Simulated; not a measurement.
One start relaxed at several levels (unnamed code in def2-TZVP; correlated levels with the program's default frozen cores; r2SCANh unrestricted, CAM-B3LYP unrestricted, MP2 restricted, CCSD(T) restricted): Na(OH), multiplicity 1.

```xyz
3

Na    -1.0573    -0.6940    -0.8597
O      0.3036    -0.0207     0.2118
H      0.7537     0.7146     0.6478
```
Charge 0, spin multiplicity 1.

MP2 started from a stationary point reached with r2SCANh/def2-TZVP; CCSD(T) started from a stationary point reached with r2SCANh/def2-TZVP. Bonds are judged by distance (1.2 times the sum of covalent radii, 1.32 for bridging hydrogen, 1.5 where pieces are held stiffly; atoms across a flat four-ring of two O, N, S or halogen bridges, and doubly bridged s-block atoms, are not joined).

| level | first stationary point | lowering from it (kcal/mol) | final structure | point group | Na–O bonds (Å) | O–H bonds (Å) | lowest mode (cm⁻¹) | rough cost (core-s, shared machine) |
|---|---|---|---|---|---|---|---|---|
| r2SCANh | minimum | 0.0 | same bonds | C∞v | 1.931 | 0.951 | 239 | 40 |
| CAM-B3LYP | minimum | 0.0 | same bonds | C∞v | 1.921 | 0.952 | 219 | 30 |
| MP2 | minimum | 0.0 | same bonds | C∞v | 1.930 | 0.956 | 276 | 20 (from a pre-relaxed start) |
| CCSD(T) | minimum | 0.0 | same bonds | C∞v | 1.927 | 0.955 | 276 | 200 (from a pre-relaxed start) |

No other multiplicity that converged ends lower.
r2SCANh, CAM-B3LYP: At the end point <S²> = 0.00.
MP2, CCSD(T): Frozen core orbitals: 2, fewer than the noble-gas cores hold.
